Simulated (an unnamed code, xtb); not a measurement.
System: FeCl$_{2}$, charge 0, multiplicity 5. The spin state was set by rule; other spins were not relaxed. SMILES: [Cl][Fe][Cl]

Atoms: Fe1, Cl2, Cl3. Bonds: Fe1-Cl2, Fe1-Cl3.

Optimised bond lengths (Å) and angles (degrees) at several levels: GFN-FF with xtb; GFN2-xTB with xtb; r2SCAN/def2-TZVP with the unnamed code; wB97X-V/def2-TZVP with the unnamed code; MP2/def2-TZVP with the unnamed code.

```json
[
 {"coordinate": "Fe1-Cl2", "GFN-FF": "2.069", "GFN2-xTB": "2.042", "r2SCAN/def2-TZVP": "2.122", "wB97X-V/def2-TZVP": "2.138", "MP2/def2-TZVP": "2.168"},
 {"coordinate": "Cl2-Fe1-Cl3", "GFN-FF": "180.0", "GFN2-xTB": "119.3", "r2SCAN/def2-TZVP": "180.0", "wB97X-V/def2-TZVP": "180.0", "MP2/def2-TZVP": "180.0"}
]
```

The GFN-FF, r2SCAN, wB97X-V and MP2 runs started from an exactly linear geometry, so their 180.0° angles are held by symmetry and do not by themselves show that the linear form is a minimum. Only the GFN2-xTB run started from a slightly bent, unsymmetric geometry and was free to bend.
